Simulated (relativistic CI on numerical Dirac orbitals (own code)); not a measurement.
What each ingredient does to the levels of Ts⁷¹⁺

Base calculation: Dirac-Coulomb-Breit CI, orbitals from a KLI potential per configuration, model QED, unscaled Slater integrals.

CI space (outside the closed core [Ar] 3d10): 4s²4p⁶4d¹⁰, 4s²4p⁶4d⁹4f, 4s²4p⁵4d¹⁰4f, 4s²4p⁶4d⁹5s, 4s4p⁶4d¹⁰4f, 4s²4p⁶4d⁹5p, 4s²4p⁶4d⁹5d, 4s²4p⁵4d¹⁰5s, 4s²4p⁶4d⁹5f, 4s²4p⁶4d⁹5g, 4s²4p⁵4d¹⁰5p, 4s²4p⁶4d⁹6s, 4s²4p⁵4d¹⁰5d, 4s²4p⁶4d⁹6p, 4s4p⁶4d¹⁰5s, 4s²4p⁵4d¹⁰5f, 4s²4p⁶4d⁹6d, 4p⁶4d¹⁰4f², 4p⁶4d⁹4f³, 4p⁵4d¹⁰4f³, 4p⁶4d⁹4f²5s, 4p⁶4d⁹4f²5p, 4p⁶4d⁹4f²5d. Double excitations out of closed p, d and f shells are left out; levels of such configurations are missing from the list, as are those of other unlisted configurations, and high levels can miss mixing partners. These lack a partner that the ground configuration has and come out too high: 4s²4p⁵4d¹⁰5s, 4s²4p⁶4d⁹5f, 4s²4p⁶4d⁹5g, 4s²4p⁵4d¹⁰5p, 4s²4p⁶4d⁹6s.

Variants: (1) Breit term removed; (2) non-relativistic limit. Shifts of the energy above 4s²4p⁶4d¹⁰ ¹S0, in eV, for the lowest level and the first level of each name with at least 55 % of one term (blank where a level changes its place among those of its configuration and J or its character, or is not in the variant):

```csv
Level,Base,Δ(1),Δ(2)
4s²4p⁶4d¹⁰ ¹S0,0.00,0.00,0.00
4s²4p⁶4d⁹4f ³P°0,401.37,+0.65,-10.55
4s²4p⁶4d⁹4f ³P°1,409.12,+1.09,-18.30
4s²4p⁶4d⁹4f ³H°6,470.15,+3.64,-68.90
4s²4p⁶4d⁹4f ³F°4,480.34,+3.05,-71.64
4s²4p⁶4d⁹4f ³G°5,483.59,+3.15,
4s²4p⁶4d⁹4f ³H°4,598.70,+4.46,
4s²4p⁶4d⁹4f ³G°3,613.22,+3.99,-197.79
4s²4p⁶4d⁹4f ¹P°1,653.72,+3.78,-162.65
4s²4p⁵4d¹⁰4f ³D1,983.54,+4.99,-233.42
4s²4p⁵4d¹⁰4f ³G5,1047.83,+7.29,-292.66
4s²4p⁵4d¹⁰4f ³F4,1060.57,+6.94,
4s²4p⁵4d¹⁰4f ¹D2,1061.59,+6.68,
4s²4p⁶4d⁹5s ³D3,1331.96,-1.23,+638.05
4s²4p⁶4d⁹5s ¹D2,1334.64,-1.27,
4s²4p⁶4d⁹5s ³D1,1519.54,+1.29,+450.47
4s²4p⁶4d⁹5s ³D2,1521.21,+1.41,
4s²4p⁶4d⁹5p ³F°2,1640.89,-1.61,+420.76
4s²4p⁵4d¹⁰5s ³P°2,1904.12,+2.39,
4s²4p⁵4d¹⁰5s ¹P°1,1906.65,+2.49,
4s²4p⁶4d⁹5p ³F°4,1938.00,+0.52,+123.65
4s²4p⁶4d⁹5p ³D°3,1943.98,+0.40,
```

At this charge energies of transitions that change n are usually good to better than 1 %, and those within a shell (Δn = 0) to a few per cent.

Ionisation energy from the two ground configurations alone: base 5525.54 eV; Breit term removed 5530.61 eV.

LS names give the leading component of a level, which can be under half, so a name can repeat, a term be missing and a line seem to break the LS rules.

Time and hardware: 3 timed runs behind this took 1.6 to 3.9 s of wall time each, on one thread of AMD EPYC 7B13 (Zen 3). The hosts were shared, so the times are rough.
